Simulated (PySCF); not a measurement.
**Ra(NH2)2 at several levels of theory**

Computed with PySCF 2.14.0 (density fitting, no spin-orbit coupling) at the geometry relaxed with B3LYP:

```xyz
7
Ra(NH2)2 (singlet)
Ra   -1.3470    0.1547    0.0099
N     0.1673   -0.1303    1.9994
H     1.1853   -0.2557    1.9702
H    -0.0396   -0.1405    3.0042
N     0.1586    0.0772   -2.0030
H     1.1798   -0.0170   -1.9728
H    -0.0436    0.1105   -3.0079
```

```tsv
level	basis	state	HOMO (eV)	gap (eV)	charge on Ra1 (e)	dipole about the centre of mass (D)	largest force component (eV/Å)
B3LYP	Ra CRENBL with ECP78, N def2-SVP, H def2-SVP	singlet	-4.46	2.90	0.93	5.94	0.01
revPBE	the same	singlet	-3.44	1.61	0.85	5.57	0.33
M06-L	the same	singlet	-3.29	2.18	1.07	6.12	0.18
r2SCAN	the same	singlet	-3.62	2.30	0.96	5.92	0.12
B3LYP	Ra CRENBL with ECP78, N def2-TZVP, H def2-TZVP	singlet	-4.67	3.06	1.32	6.55	0.50
B3LYP	Ra cc-pVDZ-X2C, N x2c-SVPall, H x2c-SVPall	singlet	-4.54	2.92	0.77	5.88	0.20
```

Charges are Mulliken's, which hang on the basis. The relaxation used the grid (50, 194), these runs (75, 302) or, all-electron (x2c bases, spin-free X2C Hamiltonian), (99, 590).

Task: What does BP86 with Ra CRENBL with ECP78, N def2-SVP, H def2-SVP give here?

Result: state singlet, HOMO (eV) -3.59, gap (eV) 1.87, charge on Ra1 (e) 0.84, dipole about the centre of mass (D) 5.51, largest force component (eV/Å) 0.37. Time: 3.3 s on 2 threads of Arm Neoverse V1, on a shared host, from an already converged density.

In the first row's basis the gap widens with exact exchange: 1.6 to 2.3 eV for revPBE, BP86, M06-L, r2SCAN (none); 2.9 eV for B3LYP (a fixed share).
